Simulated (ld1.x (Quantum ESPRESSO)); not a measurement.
## P: PAW pseudisation with LDA (PZ), non-relativistic reference atom.

The input file (ld1.x (Quantum ESPRESSO) 7.5):

```
&input
   title='P', zed=15., rel=0, dft='PZ', iswitch=3,
   config='[Ne] 3s2 3p3',
   nld=2, rlderiv=1.80, eminld=-3.0, emaxld=5.0, deld=0.02
 /
 &inputp
   pseudotype=3, lpaw=.true., tm=.true., lloc=-2, rcloc=1.40,
   nlcc=.false.,
   which_augfun='PSQ', rmatch_augfun_nc=.true.,
   file_pseudopw='P.UPF', file_wfcaegen='ae.wfc', file_wfcncgen='nc.wfc', file_beta='beta', file_chi='chi', file_wfcusgen='us.wfc'
 /
4
3S  1  0   2.00   0.00  1.00  1.40  0.0
3S  1  0   0.00  -0.65  1.00  1.40  0.0
3P  2  1   3.00   0.00  1.50  1.65  0.0
3P  2  1   0.00   0.40  1.50  1.65  0.0
 &test
   configts(1)='3s2 3p3'
 /
```

Command:

```bash
ld1.x < P.in > P.out
```

The program printed (shortened: banner, matrices, multipoles, cross overlaps and the repeated all-electron block are left out):

```
Program LD1 v.7.5
     --------------------------- All-electron run ----------------------------

     P

     atomic number is 15.00
     dft =PZ   lsd =0 sic =0 latt =0  beta=0.20 tr2=1.0E-14
     Exchange-correlation= PZ
                           (   1   1   0   0   0   0   0)
     mesh =1147 r(mesh) = 101.18493 a.u. xmin = -7.00 dx = 0.01250
     1 Ry =  13.60569312 eV

     n l     nl                  e(Ry)          e(Ha)          e(eV)
     1 0     1S 1( 2.00)      -152.1246       -76.0623     -2069.7605
     2 0     2S 1( 2.00)       -12.6580        -6.3290      -172.2208
     2 1     2P 1( 6.00)        -9.1526        -4.5763      -124.5277
     3 0     3S 1( 2.00)        -1.0250        -0.5125       -13.9454
     3 1     3P 1( 3.00)        -0.4126        -0.2063        -5.6133

     final scf error:  6.5E-15 reached in  24 iterations

     Etot =    -679.879536 Ry,    -339.939768 Ha,   -9250.232328 eV

     Ekin =     678.346646 Ry,     339.173323 Ha,    9229.376293 eV
     Encl =   -1620.789226 Ry,    -810.394613 Ha,  -22051.960828 eV
     Eh   =     306.118694 Ry,     153.059347 Ha,    4164.957004 eV
     Exc  =     -43.555649 Ry,     -21.777825 Ha,    -592.604797 eV

     normalization and overlap integrals

     s(1S/1S) =  1.000000  <r> =   0.1043  <r2> =    0.0146  r(max) =   0.0684
     s(2S/2S) =  1.000000  <r> =   0.5240  <r2> =    0.3275  r(max) =   0.4240
     s(2P/2P) =  1.000000  <r> =   0.4868  <r2> =    0.2978  r(max) =   0.3559
     s(3S/3S) =  1.000000  <r> =   1.8992  <r2> =    4.2091  r(max) =   1.5753
     s(3P/3P) =  1.000000  <r> =   2.3722  <r2> =    6.7867  r(max) =   1.8302

     ------------------------ End of All-electron run ------------------------

     --------------------- Generating PAW atomic setup --------------------

      Generating local potential from pseudized AE potential:
      Matching radius rcloc =   1.4000
      Enforcing V''(0)=0 (lloc=-2)

      Local pseudo, rcloc= 1.408 Estimated cut-off energy=    15.22 Ry

      Computing core charge for PAW:

       r > 0.99 : true rho core
       r < 0.99 : rho core = a sin(br)/r    a=   4.12  b=   2.73

      Integrated core pseudo-charge :   1.91
      Wfc-us  3S rcutus= 1.408  Estimated cut-off energy=    21.57 Ry
      Wfc-us  3S rcutus= 1.408  Estimated cut-off energy=    22.06 Ry
      Wfc-us  3P rcutus= 1.636  Estimated cut-off energy=    27.49 Ry
      Wfc-us  3P rcutus= 1.636  Estimated cut-off energy=    28.83 Ry

     Required augmentation: PSQ   radius:    1.650000

     Q pseudized with Bessel functions
     Expected ecutrho=     191.2661 due to l1=  0   l2=  1

     Estimated PAW energy =  -52.685630 Ryd

     ------------------- End of pseudopotential generation -------------------

     Computing logarithmic derivative in   1.79628
     Computing logarithmic derivative in   1.79628
     Computing the partial wave expansion
     R is outside the sphere for l=    0 j= 0.00
     R is outside the sphere for l=    0 j= 0.00
     R is outside the sphere for l=    1 j= 0.00
     R is outside the sphere for l=    1 j= 0.00

     ---------------------- Testing the pseudopotential ----------------------

     P

     atomic number is 15.00   valence charge is  5.00
     dft = SLA  PZ   NOGX NOGC   lsd =0 sic =0 latt =0  beta=0.20 tr2=1.0E-14
     mesh =1147 r(mesh) = 101.18493 xmin = -7.00 dx = 0.01250

     n l     nl             e AE (Ry)        e PS (Ry)    De AE-PS (Ry)
     1 0     3S   1( 2.00)       -1.02496       -1.02496        0.00000
     2 1     3P   1( 3.00)       -0.41257       -0.41257        0.00000

     eps = 6.5E-16  iter =  1

     Etot =    -679.879536 Ry,    -339.939768 Ha,   -9250.232328 eV
     Etotps =   -52.685630 Ry,     -26.342815 Ha,    -716.824520 eV

     Ekin =      17.432444 Ry,       8.716222 Ha,     237.180487 eV
     Encl =     -36.996110 Ry,     -18.498055 Ha,    -503.357716 eV
     Ehrt =      10.433130 Ry,       5.216565 Ha,     141.949961 eV
     Ecxc =     -43.555095 Ry,     -21.777547 Ha,    -592.597252 eV

     ---------------------- End of pseudopotential test ----------------------
```

Generation and configuration tests took about 0.85 s on one core of a shared server CPU.

Transferability test of the new file with ld1.x, input:

```
&input
   title='P', zed=15., rel=0, dft='PZ', iswitch=2,
   config='[Ne] 3s2 3p3'
 /
 &test
   file_pseudo='P.UPF', nconf=10,
   configts(1)='3s2 3p3',
   configts(2)='3s2 3p2',
   configts(3)='3s2 3p1',
   configts(4)='3s2 3p0',
   configts(5)='3s2 3p3.3',
   configts(6)='3s2 3p2.5',
   configts(7)='3s1 3p3',
   configts(8)='3s0 3p5',
   configts(9)='3s2 3p3', lsdts(9)=1,
   configts(10)='3s2 3p2', lsdts(10)=1
 /
```

```bash
ld1.x < P.test.in > P.test.out
```

Pseudopotential blocks of its output, shortened (energy terms left out):

```
     ---------------------- Testing the pseudopotential ----------------------

     n l     nl             e AE (Ry)        e PS (Ry)    De AE-PS (Ry)
     1 0     3S   1( 2.00)       -1.02496       -1.02496        0.00000
     2 1     3P   1( 3.00)       -0.41257       -0.41257        0.00000

     eps = 6.5E-16  iter =  1

     Etot =    -679.879536 Ry,    -339.939768 Ha,   -9250.232328 eV
     Etotps =   -52.685630 Ry,     -26.342815 Ha,    -716.824520 eV

     ---------------------- End of pseudopotential test ----------------------

          ---------------------- Testing the pseudopotential ----------------------

     n l     nl             e AE (Ry)        e PS (Ry)    De AE-PS (Ry)
     1 0     3S   1( 2.00)       -1.70830       -1.70859        0.00029
     2 1     3P   1( 2.00)       -1.05237       -1.05259        0.00022

     eps = 9.0E-16  iter =  9

     Etot =    -679.156830 Ry,    -339.578415 Ha,   -9240.399413 eV
     Etotps =   -51.962855 Ry,     -25.981427 Ha,    -706.990653 eV
     dEtot_ae =       0.722706 Ry
     dEtot_ps =       0.722776 Ry,   Delta E=      -0.000070 Ry

     ---------------------- End of pseudopotential test ----------------------

          ---------------------- Testing the pseudopotential ----------------------

     n l     nl             e AE (Ry)        e PS (Ry)    De AE-PS (Ry)
     1 0     3S   1( 2.00)       -2.49318       -2.49474        0.00157
     2 1     3P   1( 1.00)       -1.79382       -1.79518        0.00135

     eps = 1.3E-16  iter =  8

     Etot =    -677.741116 Ry,    -338.870558 Ha,   -9221.137637 eV
     Etotps =   -50.546470 Ry,     -25.273235 Ha,    -687.719761 eV
     dEtot_ae =       2.138420 Ry
     dEtot_ps =       2.139160 Ry,   Delta E=      -0.000740 Ry

     ---------------------- End of pseudopotential test ----------------------
```

The test run then stopped with an error in new_paw_hamiltonian: “negative rho”.
